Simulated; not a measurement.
Task: Species: Cm4+. Configuration: [Xe] 4f14 5d10 5f6 6s1.5 6p6 7s0.5 (fractional occupations, a model configuration). All-electron calculation, scalar-relativistic Kohn-Sham, PBE, spin-polarised, spherical densities, finite nucleus; open shells are filled with parallel spins first (spin-orbit coupling, left out, can overturn this in heavy ions); Fermi nuclear charge, rms radius 5.8153 fm. Program: a radial shooting solver on a logarithmic mesh with Libxc functionals. Some entries of the table are withheld. Estimate them.

orbital  occ.  eigenvalue (eV)  r(max) (bohr)  <r^2> (bohr^2)
1s up       1        -128746.7       0.007511       0.0002317
1s down     1        -128746.7       0.007511       0.0002317
2s up       1        -24514.18        0.04519        0.003441
2s down     1        -24514.13        0.04519        0.003441
2p up       3        -20070.37        0.03909        0.003149
2p down     3        -20070.32        0.03909        0.003149
3s up       1        -6311.073         0.1283         0.02205
3s down     1        -6310.258         0.1282         0.02205
3p up       3        -5089.453         0.1321         0.02404
3p down     3        -5088.596         0.1321         0.02404
3d up       5        -4095.130         0.1082         0.02010
3d down     5        -4094.454         0.1082         0.02009
4s up       1        -1683.696         0.2849          0.1008
4s down     1        -1683.152         0.2849          0.1008
4p up       3        -1285.077         0.3065          0.1189
4p down     3        -1284.615         0.3065          0.1189
4d up       5        -906.9537         0.3091          0.1291
4d down     5        -906.4394         0.3092          0.1290
4f up       7        -515.1669         0.2662          0.1250
4f down     7        -514.3661         0.2663          0.1248
5s up       1        -418.8218         0.5857          0.4210
5s down     1        -416.2494         0.5848          0.4188
5p up       3        -293.1102         0.6527          0.5379
5p down     3        -289.7722         0.6512          0.5343
5d up       5        -166.6582         0.7315          0.7301
5d down     5        -162.6005         0.7287          0.7253
6s up       1         -99.0525          1.219           1.914
6s down   0.5         -94.9772          1.224           1.952
6p up       3         -66.7707          1.442           2.784
6p down     3         -63.6585          1.457           2.873
5f up       6              (1)         0.9058           1.500
5f down     0              (2)         0.9017           1.560
7s up     0.5              (3)          2.652           8.813
7s down     0              (4)          2.693           8.950

Result: 
(1) 5f up eigenvalue (eV): -50.7597
(2) 5f down eigenvalue (eV): -46.4834
(3) 7s up eigenvalue (eV): -34.0063
(4) 7s down eigenvalue (eV): -32.6357

The calculation behind this took 0.36 s on one thread (processor not recorded).
